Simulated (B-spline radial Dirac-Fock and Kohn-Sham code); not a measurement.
## Photoabsorption cross section of Cl¹⁵⁺ by shell

System: Cl¹⁵⁺, 1s2.

The computed values come from a radial atomic solver: the independent-particle Dirac-Slater model, thresholds from Dirac-Fock.

Computed thresholds (eV): K 3657.0.

```
photon energy (eV)  total (b)  K (%)
              4500      28160  100.0
              6000      13110  100.0
              9830       3329  100.0
             12000       1876  100.0
             18000      567.2  100.0
             40000      48.34  100.0
             46900      29.24  100.0
            115000      1.704  100.0
            150000     0.7364  100.0
```

Task: With what power of the photon energy does the total fall between 115000 and 150000 eV?

Result: As E^-3.16. The non-relativistic Born limit for an s electron far above threshold is E^-3.5; near threshold and at relativistic energies the fall is slower.
